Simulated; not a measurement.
The radon ion Rn2+, configuration [Hg] 6p4.

All-electron calculation, Dirac Kohn-Sham, PBEsol, spin-unpolarised, spherical densities, finite nucleus; open shells fill j = l - 1/2 first; Fermi nuclear charge, rms radius 5.6915 fm. Program: a radial shooting solver on a logarithmic mesh with Libxc functionals.

Energy parts (hartree):
| part | energy |
|---|---|
| total | -23604.8068 |
| kinetic | 27958.8921 |
| electron-nucleus | -60080.1112 |
| Hartree | 8933.9140 |
| exchange-correlation | -417.5018 |

Orbitals (lengths in bohr, moments of r in powers of bohr; <r^-3> diverges for s and p1/2; r(90%) holds 90 % of the orbital's charge):
orbital  occ.  eigenvalue (hartree)   <1/r>  <r^-3>  r(90%)
1s1/2       2             -3614.006   109.1       -  0.0277
2s1/2       2             -658.1144   27.23       -  0.0985
2p1/2       2             -633.6351   27.20       -  0.0857
2p3/2       4             -532.6117   21.08   27690  0.0982
3s1/2       2             -161.9079   9.964       -   0.240
3p1/2       2             -150.7102   9.880       -   0.231
3p3/2       4             -127.8641   8.272    6671   0.255
3d3/2       4             -109.5311   8.174    1178   0.229
3d5/2       6             -104.7458   7.829   940.3   0.236
4s1/2       2             -39.11599   4.252       -   0.511
4p1/2       2             -34.16578   4.145       -   0.517
4p3/2       4             -28.41956   3.589    1689   0.567
4d3/2       4             -20.36985   3.400   274.7   0.583
4d5/2       6             -19.29901   3.279   213.8   0.599
4f5/2       6              -8.78766   2.975   49.67   0.635
4f7/2       8              -8.52884   2.929   46.84   0.644
5s1/2       2              -8.08185   1.822       -    1.09
5p1/2       2              -6.28370   1.707       -    1.16
5p3/2       4              -5.07861   1.503   350.8    1.28
5d3/2       4              -2.49506   1.251   42.81    1.56
5d5/2       6              -2.33165   1.206   32.69    1.61
6s1/2       2              -1.47168  0.7200       -    2.59
6p1/2       2              -1.02560  0.6202       -    3.01
6p3/2       2              -0.86478  0.5474   45.85    3.35

The highest occupied level is 6p3/2 at -23.532 eV. The density falls to 0.001 e/bohr^3 at r = 3.98 bohr. Summed over all electrons, <r^2> = 55.25 bohr^2, which gives a Langevin (diamagnetic) susceptibility term of -43.8 x 10^-6 cm^3/mol.

Timing: the calculation behind this took 0.19 s on one thread (processor not recorded).
